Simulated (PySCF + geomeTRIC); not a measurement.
Species: C3H7N, SMILES `C=CNC` (C–C–N–C torsion 152°) (charge 0, multiplicity 1).

Problem. Give a relaxed geometry from PBE0-D4/def2-TZVP in PySCF + geomeTRIC.

Solution. One answer among several that fit: the end point of this relaxation, one of several conformers (outside a Z-matrix the atoms follow the SMILES, hydrogens last).
Z-matrix (Å, degrees):
```
N
H 1 1.0085
C 1 1.3753 2 114.17
C 3 1.3343 1 126.95 2 -11.15
H 4 1.0804 3 120.22 1 -174.94
H 4 1.0847 5 117.71 3 -178.45
H 3 1.0878 4 119.82 5 2.06
C 1 1.4419 2 114.45 3 142.41
H 8 1.0912 1 109.72 2 51.46
H 8 1.0924 9 107.51 1 -118.76
H 8 1.0992 9 108.43 10 -116.40
```
